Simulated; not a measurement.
Q: Pu III, configuration [Rn] 5f5 7p1 (not the ground configuration). Method: scalar-relativistic Kohn-Sham, TASK exchange with Perdew-Wang LDA correlation, spin-polarised, spherical densities, finite nucleus; open shells are filled with parallel spins first (spin-orbit coupling, left out, can overturn this in heavy ions); meta-GGA in the generalised Kohn-Sham scheme; Fermi nuclear charge, rms radius 5.8948 fm; computed with a radial shooting solver on a logarithmic mesh with Libxc functionals. Some entries of the table are withheld. Estimate them.

| orbital | occ. | eigenvalue (hartree) | <r^2> (bohr^2) | <r> (bohr) |
|---|---|---|---|---|
| 1s up | 1 | -4496.109 | 0.0002466 | 0.01323 |
| 1s down | 1 | -4496.109 | 0.0002466 | 0.01323 |
| 2s up | 1 | -849.9635 | 0.003673 | 0.05551 |
| 2s down | 1 | -849.9634 | 0.003673 | 0.05551 |
| 2p up | 3 | -701.3915 | 0.003320 | 0.05202 |
| 2p down | 3 | -701.3911 | 0.003320 | 0.05202 |
| 3s up | 1 | -217.3044 | 0.02353 | 0.1433 |
| 3s down | 1 | -217.2759 | 0.02353 | 0.1433 |
| 3p up | 3 | -176.1648 | 0.02543 | 0.1480 |
| 3p down | 3 | -176.1347 | 0.02543 | 0.1480 |
| 3d up | 5 | -141.4141 | 0.02122 | 0.1348 |
| 3d down | 5 | -141.3904 | 0.02122 | 0.1348 |
| 4s up | 1 | -56.94300 | 0.1081 | 0.3096 |
| 4s down | 1 | -56.92559 | 0.1082 | 0.3096 |
| 4p up | 3 | -43.45510 | 0.1268 | 0.3342 |
| 4p down | 3 | -43.44112 | 0.1268 | 0.3342 |
| 4d up | 5 | -30.19957 | 0.1380 | 0.3463 |
| 4d down | 5 | -30.18343 | 0.1380 | 0.3463 |
| 4f up | 7 | -16.28089 | 0.1356 | 0.3406 |
| 4f down | 7 | -16.25233 | 0.1354 | 0.3405 |
| 5s up | 1 | -13.45791 | 0.4610 | 0.6421 |
| 5s down | 1 | -13.37629 | 0.4585 | 0.6402 |
| 5p up | 3 | -9.22761 | 0.5882 | 0.7238 |
| 5p down | 3 | -9.11241 | 0.5839 | 0.7210 |
| 5d up | 5 | -4.83366 | 0.8129 | 0.8457 |
| 5d down | 5 | -4.67929 | 0.8065 | 0.8418 |
| 6s up | 1 | -2.68886 | 2.187 | 1.400 |
| 6s down | 1 | -2.53341 | 2.262 | 1.422 |
| 6p up | 3 | -1.61215 | (1) | (2) |
| 6p down | 3 | -1.49496 | (3) | (4) |
| 5f up | 5 | -0.84199 | 1.928 | 1.265 |
| 7p up | 1 | -0.42984 | 22.11 | 4.502 |

A: 
(1) 6p up <r^2> (bohr^2): 3.176
(2) 6p up <r> (bohr): 1.684
(3) 6p down <r^2> (bohr^2): 3.352
(4) 6p down <r> (bohr): 1.729

Time and hardware: the run behind this took 0.51 s on one thread (processor not recorded).
